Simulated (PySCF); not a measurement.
**Working out the ionisation energy of Rn⁺**

Rn⁺ [Xe] 4f14 5d10 6s2 6p5 (2P) → Rn²⁺ [Xe] 4f14 5d10 6s2 6p4 (3P). Calculation: PySCF 2.14, in aug-cc-pwCVTZ-PP with ECP60MDF (8s7p6d4f1g, 96 functions); a scalar-relativistic core potential. Frozen: nothing. Energies in hartree (1 hartree = 27.21139 eV):

| part | Rn⁺ (lower) | Rn²⁺ (upper) |
| --- | --- | --- |
| UHF | -287.148086 | -286.456020 |
| MP2 opposite-spin | -0.562719 | -0.538356 |
| MP2 same-spin | -0.299387 | -0.288370 |

Task: What does Hartree-Fock give?

Result: (-286.456020) − (-287.148086) = 0.692066 hartree = 18.832 eV.

Task: What do MP2 and SCS-MP2 (6/5 opposite-spin, 1/3 same-spin) give?

Result: The opposite-spin parts differ by 0.663 eV and the same-spin parts by 0.300 eV. MP2: 18.832 + (0.663) + (0.300) = 19.795 eV. SCS-MP2: 18.832 + 1.2 × (0.663) + (0.300)/3 = 19.728 eV.

Reference: 18.99 ± 0.06 eV (theoretical estimate listed by NIST; NIST Atomic Spectra Database, ionization energies), between the lowest levels; spin-orbit coupling is absent from the calculation.

What remains against the reference includes basis incompleteness and correlation beyond second order.
